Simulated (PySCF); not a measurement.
[V(NCH)3]2+ holds V(II), d3, at total charge +2. The structure is a model geometry with rigid ligands and bond lengths from ionic radii, not a minimum; coordination trigonal planar, point group D3h, metal–donor distances 2.03 Å.

Method (PySCF 2.14, density fitting): CASSCF(3,5) with orbitals averaged over all microstates of the shell, strongly contracted NEVPT2 on the averaged canonical orbitals; basis x2c-TZVPall on the metal, x2c-SVPall elsewhere; spin-free X2C; gas phase; spin-orbit coupling by state interaction with the mean-field operator over all roots.

CASSCF energies above the lowest CASSCF root:

```csv
state,CASSCF / cm⁻¹
4E',0
4A1'',816
4A2',891
4A2'',973
4E'',2666
2E'',11895
2A1',13003
4A2',13187
2A2',13606
2E',13943
2E',14637
2A2'',14942
2A1'',15092
2E'',15097
2E',15561
2E'',17084
4E'',17956
2A2',19334
2A1'',19361
2E',19420
2A2'',19717
2A1',23321
```

Problem. How does dynamic correlation (SC-NEVPT2) move these states?

Solution. 
| state | NEVPT2 / cm⁻¹ | shift / cm⁻¹ |
| --- | --- | --- |
| 4E' | 0 | 0 |
| 4A1'' | 584 | -232 |
| 4A2' | 10 | -881 |
| 4A2'' | 727 | -246 |
| 4E'' | 2393 | -273 |
| 2E'' | 9782 | -2112 |
| 2A1' | 10960 | -2044 |
| 4A2' | 11305 | -1881 |
| 2A2' | 11754 | -1852 |
| 2E' | 12103 | -1840 |
| 2E' | 12944 | -1693 |
| 2A2'' | 13099 | -1844 |
| 2A1'' | 13199 | -1892 |
| 2E'' | 13132 | -1964 |
| 2E' | 13070 | -2492 |
| 2E'' | 14296 | -2788 |
| 4E'' | 15409 | -2547 |
| 2A2' | 16562 | -2772 |
| 2A1'' | 17549 | -1812 |
| 2E' | 16214 | -3206 |
| 2A2'' | 17912 | -1806 |
| 2A1' | 19615 | -3705 |

The geometry is a model, and the complex may not exist in this form. The ground state is orbitally degenerate in this regular structure, which would distort (Jahn–Teller). 4A2' (10 cm⁻¹) lies within 300 cm⁻¹ of 4E' at NEVPT2 level, inside the method's error: their order is undecided.

Cost: the PySCF run behind this (10 atoms in its input) needed 14 s on one thread of Intel Xeon 6975P-C, with a peak memory of 0.34 GiB. The host was shared with other jobs.
